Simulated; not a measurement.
Reaction (ligand exchange at the Si–S bond): `C#CS[SiH3]` + `C#C[SeH]` → `C#C[Se][SiH3]` + `C#CS`

Program: an electronic-structure code. Geometries: PBE0-D4/def2-TZVP. ΔE: electronic, gas phase. CCSD(T)/CBS adds triple-zeta CCSD(T) − MP2 to the extrapolated MP2 energy (def2 sets, frozen cores). This one scheme is used for every species. DFT in def2-TZVPP. B3LYP here is the variant with VWN-RPA as its local correlation; programs differ in this. HSE06 is defined as in plane-wave codes. For Se outer-core shells are correlated without core-valence functions, which leaves a few kJ/mol of doubt a bond. Scalar relativity is left out up to krypton. One conformer a species, not always the lowest.

```csv
level,ΔE (kJ/mol),difference from CCSD(T)/CBS
LDA (SPW92),-3.0,2.5
PBE-D4,-4.0,1.5
revPBE-D4,-3.1,2.4
BLYP-D4,-3.2,2.3
r2SCAN-D4,-3.3,2.2
B97M-V,0.0,5.5
PBE0-D4,-4.6,0.9
B3LYP-D4,-3.9,1.6
r2SCANh-D4,-3.7,1.8
HSE06-D4,-4.7,0.8
BHLYP-D4,-4.9,0.6
CAM-B3LYP-D4,-3.3,2.2
ωB97X-V,-3.6,1.9
ωB97M-V,-3.9,1.6
B2PLYP,-3.6,1.9
PBE-QIDH,-4.3,1.2
PBE,-3.9,1.6
revPBE,-4.1,1.4
BLYP,-3.3,2.2
r2SCAN,-3.3,2.2
PBE0,-4.5,1.0
B3LYP,-3.7,1.8
r2SCANh,-3.7,1.8
r2SCAN0,-4.2,1.3
HSE06,-4.6,0.9
BHLYP,-4.1,1.4
CAM-B3LYP,-3.1,2.4
LC-ωPBE,-3.6,1.9
RPA@PBE/def2-TZVPP,-3.4,2.1
MP2/def2-SVP,-5.0,0.5
CCSD/def2-SVP,-4.7,0.8
CCSD(T)/def2-SVP,-4.4,1.1
HF/def2-TZVPP,-4.9,0.6
MP2/def2-TZVPP,-3.7,1.8
CCSD/def2-TZVPP,-4.1,1.4
CCSD(T)/def2-TZVPP,-3.6,1.9
MP2/def2-QZVPP,-4.7,0.8
SCS-MP2/def2-QZVPP,-4.1,1.4
HF/CBS(def2),-4.6,0.9
MP2/CBS(def2),-5.5,0.0
CCSD(T)/CBS,-5.5,0
```

Largest T1 diagnostic among the species: 0.013.

Leaving LDA and LC-ωPBE aside and taking each functional with its dispersion term where it has one, the values spread over 4.9 kJ/mol, from BHLYP-D4 to B97M-V.

CCSD(T)/CBS has its own doubt, a few kJ/mol and more with outer-core shells, so smaller differences from it don't rank the levels.

Wall times of runs on species here (5 to 8 atoms): revPBE-D4/def2-TZVPP single point (4 runs), 1.1 to 2.7 s each; PBE-D4/def2-TZVPP single point (4 runs), 1.5 to 3.5 s each; CAM-B3LYP-D4/def2-TZVPP single point (4 runs), 2 to 4.4 s each; r2SCAN-D4/def2-TZVPP single point (4 runs), 2.8 to 7 s each; PBE0-D4/def2-TZVP relaxation (4 runs), 9 to 27 s each; CCSD(T)/def2-QZVPP single point, 2.2 min. They ran on 2 threads of various AMD EPYC and Arm Neoverse processors (where recorded). Some hosts were shared, so the times are rough. The program was a development build.
